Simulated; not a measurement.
Reactions of `[NH2][GaH][CH]=O`.

Program: an electronic-structure code. Geometries: PBE0-D4/def2-TZVP. ΔE: electronic, gas phase. CCSD(T)/CBS adds triple-zeta CCSD(T) − MP2 to the extrapolated MP2 energy (def2 sets, frozen cores). This one scheme is used for every species, atoms too. DFT in def2-TZVPP. No spin–orbit coupling; open shells (•) take unrestricted orbitals. Spin–orbit coupling would lower the free atoms: a little for C, O; clearly for Ga. For Br, Ga outer-core shells are correlated without core-valence functions, so the limit isn't a true one: a few kJ/mol of doubt a bond, and 10 to 20 or more in all where bonds break to atoms. Scalar relativity is left out up to krypton. Each species was taken in one conformer, which may not be the lowest.

| reaction | PBE0-D4 (kcal/mol) | B2PLYP (kcal/mol) | CCSD(T)/CBS(def2) (kcal/mol) |
| --- | --- | --- | --- |
| `[NH2][GaH][CH]=O` + `O[SiH2][SiH2]O[SiH3]` → `[NH2][GaH][SiH3]` + `O=CO[SiH2][SiH2]O` | -2.9 | 2.8 | 3.2 |
| `[NH2][GaH][CH]=O` + `[SH][GaH2]` → `O=C[S][GaH2]` + `[NH2][GaH2]` | -6.2 | -4.9 | -4.1 |
| `[NH2][GaH][CH]=O` + `CC1CO1` → `O=CCC1CO1` + `[NH2][GaH2]` | -3.2 | -2.1 | -2.2 |
| `[NH2][GaH][CH]=O` + H₂O → `[NH2][GaH][OH]` + `C=O` | -17.3 | -20.0 | -18.7 |
| `[NH2][GaH][CH]=O` + HBr → `[NH2][GaH][Br]` + `C=O` | -37.7 | -38.0 | -37.8 |
| `[NH2][GaH][CH]=O` + `O[SiH2]O` → `[NH2][GaH][O][SiH2]O` + `C=O` | -23.2 | -24.7 | -24.9 |
| `[NH2][GaH][CH]=O` → C• + Ga• + 4 H• + N• + O• | 648.6 | 644.7 | 653.0 |
| `[NH2][GaH][CH]=O` + H₂ → `O=[CH][GaH2]` + NH₃ | 7.6 | 8.7 | 9.9 |
| `[NH2][GaH][CH]=O` + `C[SiH](O)CF` → `[CH3][GaH][NH2]` + `O=C[SiH](O)CF` | 1.5 | 1.5 | 0.8 |
| `[NH2][GaH][CH]=O` → `O/C=[N]/[GaH2]` | -2.2 | -0.8 | 0.9 |

Largest T1 diagnostic: 0.017, for `O=[CH][GaH2]`.

Wall-clock times of runs on species here (2 to 13 atoms): PBE0-D4/def2-TZVPP single point (23 runs), 0.05 to 4.9 s each on 2 to 4 threads, plus one NVIDIA H100 GPU for one of the runs; PBE0-D4/def2-TZVP vibrational analysis (20 runs), 0.15 s to 4 min each on 2 to 4 threads. They ran on various AMD EPYC, Arm Neoverse and Intel Xeon processors (where recorded). Some hosts and some GPUs were shared, and the program was a development build.
